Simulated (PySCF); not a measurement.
## Curvature of the energy in the electron number along group 16, charge +2

Calculated with PySCF 2.14, in aug-cc-pVDZ, non-relativistic, aug-cc-pV(D+d)Z, non-relativistic, aug-cc-pVDZ-PP with ECP10MDF, ECP, aug-cc-pVDZ-PP with ECP28MDF, ECP, aug-cc-pVDZ-PP with ECP60MDF, ECP: one orbital is emptied in steps, and each cell gives the departure of E from the straight line at half an electron, in eV (from a cubic fit). The exact functional gives zero.

```tsv
species	orbital	LDA	PBE	r2SCAN	PBE0	BHandHLYP	LC-wPBE	wB97X	UHF
O²⁺	2p alpha	-2.63	-2.56	-2.33	-1.86	-1.16	-1.20	-1.20	0.26
S²⁺	3p alpha	-1.51	-1.47	-1.36	-1.07	-0.69	-0.33	-0.42	0.13
Se²⁺	4p alpha	-1.36	-1.31	-1.23	-0.96	-0.64	-0.24	-0.34	0.10
Po²⁺	6p alpha	-1.11	-1.07	-0.98	-0.78	-0.53	-0.11	-0.21	0.08
```

Problem. Estimate the missing row, Te²⁺.

Solution. The calculation gives LDA -1.17; PBE -1.13; r2SCAN -1.05; PBE0 -0.82; BHandHLYP -0.55; LC-wPBE -0.14; wB97X -0.24; UHF 0.09.

Problem. How does the mean departure depend on the functional?

Solution. LDA -1.56 eV; PBE -1.51 eV; r2SCAN -1.39 eV; PBE0 -1.10 eV; BHandHLYP -0.71 eV; LC-wPBE -0.40 eV; wB97X -0.48 eV; UHF 0.13 eV. Semilocal functionals are convex (delocalisation error), Hartree-Fock is concave or straight, and exact exchange removes curvature roughly in proportion to its share, so among the functionals the range-separated hybrids usually come closest to zero.

No spin-orbit coupling is included.

Cost: 40 timed runs behind this took 0.06 to 5.2 s of wall time each (median 1.3 s), on one thread of various AMD EPYC, Arm Neoverse and Intel Xeon processors. The hosts were shared, so the times are rough.
